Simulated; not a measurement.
BGeH$_{5}$N, SMILES `B[N][GeH3]` radical. The species carries charge 0 and has multiplicity 2.

```
atom   x (Å)   y (Å)   z (Å)
  B1   0.930  -1.322  -0.723
  N2   0.267  -0.304  -0.161
 Ge3  -0.714   1.043   0.570
  H4   0.474  -2.440  -0.676
  H5   1.986  -1.131  -1.276
  H6  -0.777   2.192  -0.445
  H7  -0.052   1.497   1.878
  H8  -2.113   0.465   0.833
```

Question: List the harmonic frequencies (cm⁻¹, unscaled) at PBE0-D4/def2-TZVP. (An estimate is asked.)

Answer: Computed: 14, 97, 108, 528, 591, 632, 725, 846, 864, 876, 913, 1079, 1492, 2162, 2169, 2172, 2480, 2534.

Wall time of a run on this molecule: PBE0-D4/def2-TZVP vibrational analysis, 1.9 min. It ran on 4 threads of Arm Neoverse N1. Shared host; development build.
